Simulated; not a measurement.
Ionisation ladder of ytterbium, from Yb66+ to Yb69+. Each ion is in the ground configuration listed by NIST, and IE = E(next ion) - E(this ion), with E = 0 for the bare nucleus. Calculated with a radial shooting solver on a logarithmic mesh with Libxc functionals: non-relativistic Kohn-Sham, LDA (Slater exchange, Perdew-Wang correlation), spin-unpolarised, spherical densities, point nucleus; relativity is left out, which matters for an element this heavy.

species,configuration,E (hartree),"IE, Delta-SCF (eV)","IE, NIST (eV)",kind,error (eV)
Yb66+,[He] 2s2,-6009.3863,15648.3,17050,theory,-1401.7
Yb67+,[He] 2s1,-5434.3216,15886.8,17365.4,theory,-1478.6
Yb68+,[He],-4850.4917,65506,70123.0,theory,-4616.6
Yb69+,1s1,-2443.1750,66482,71574.6,theory,-5092.5

Reference values: NIST Atomic Spectra Database (exp. = measured, semi-emp. = semi-empirical, theory = theoretical value adopted there). The ionisation energy per charge of the ion left behind rises most, in proportion, at Yb68+ ([He]), from 233.63 to 949.37 eV. Relativity is left out here, which matters for elements this heavy. Spin polarisation and multiplet splitting are left out, so open shells lie too high by an amount that depends on their filling.

Beside tabulated values, note that spin-unpolarised runs miss the spin-polarisation part of the exchange energy of open shells.

Time and hardware: 4 timed runs behind this needed 0.01 to 0.02 s of wall time each, on one thread (processor not recorded).
